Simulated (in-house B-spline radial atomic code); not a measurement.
Binding energies in Fr VIII (Fr7+)

NIST's tabulated ground configuration is [Xe] 4f14 5d10 6s2; each binding energy is the energy of the ion with one electron taken from that subshell, relaxed, less that of the parent. All numbers are computed (Dirac-Hartree-Fock, average of configuration; Fermi nucleus of rms radius 5.6951 fm) with a radial B-spline atomic code at the basis-set limit, not measured. Energies include first-order Breit, QED and recoil terms.

```csv
subshell,X-ray name,binding energy (eV),-ε (eV),relaxation (eV)
1s,K,101220,101921.5,96.4
2p1/2,L2,17995.1,18137.5,61.9
2p3/2,L3,15119.7,15224.4,56.9
3s,M1,4748.3,4795.8,30.4
3p1/2,M2,4415.9,4464.0,31.9
3p3/2,M3,3757.3,3795.4,29.1
3d3/2,M4,3225.7,3264.5,32.5
3d5/2,M5,3090.5,3126.3,31.6
4s,N1,1249.9,1265.9,11.9
4p1/2,N2,1102.4,1118.0,12.0
4p3/2,N3,934.3,946.6,10.6
4d3/2,N4,696.5,708.0,10.7
4d5/2,N5,665.2,675.8,10.2
4f5/2,N6,351.8,362.2,10.7
4f7/2,N7,344.4,354.4,10.4
5s,O1,328.4,332.0,2.8
5p1/2,O2,271.9,275.2,2.6
5p3/2,O3,236,238.3,2.1
5d3/2,O4,151.2,152.8,1.6
5d5/2,O5,146.1,147.5,1.5
6s,P1,105.7,106.2,0.3
```

Relaxation = -ε minus the binding energy without Breit, QED and recoil terms.

Emission lines follow as differences of binding energies, with λ = 12398.42 eV·Å / E:

```
 line          holes  energy (eV)  wavelength (Å)
 K-L3     1s → 2p3/2      86099.9           0.144
 K-L2     1s → 2p1/2      83224.5         0.14898
 K-M3     1s → 3p3/2      97462.3         0.12721
L3-M5  2p3/2 → 3d5/2      12029.2          1.0307
L2-M4  2p1/2 → 3d3/2      14769.4         0.83947
L3-M1     2p3/2 → 3s      10371.4          1.1954
L2-N4  2p1/2 → 4d3/2      17298.6         0.71673
M5-N7  3d5/2 → 4f7/2       2746.1          4.5149
M4-N6  3d3/2 → 4f5/2       2873.9          4.3141
```

What screening constant σ does Moseley's law, E = (3/4)·13.6057 eV·(Z - σ)², need for K-L3?

σ = -4.86.

Moseley's non-relativistic formula needs a falling, then negative, screening constant for heavy elements, because relativity binds the 1s electron more strongly than the formula allows.

What does it cost to remove both a 1s and a 3d5/2 electron?

104440 eV, which is 128.5 eV more than the two single binding energies together.

What does it cost to remove both a 4p1/2 and a 4f7/2 electron?

1489.5 eV, which is 42.67 eV more than the two single binding energies together.

Time and hardware: 36 timed runs behind this needed 0.86 to 1.5 s of wall time each (median 0.92 s), on one thread (processor not recorded).
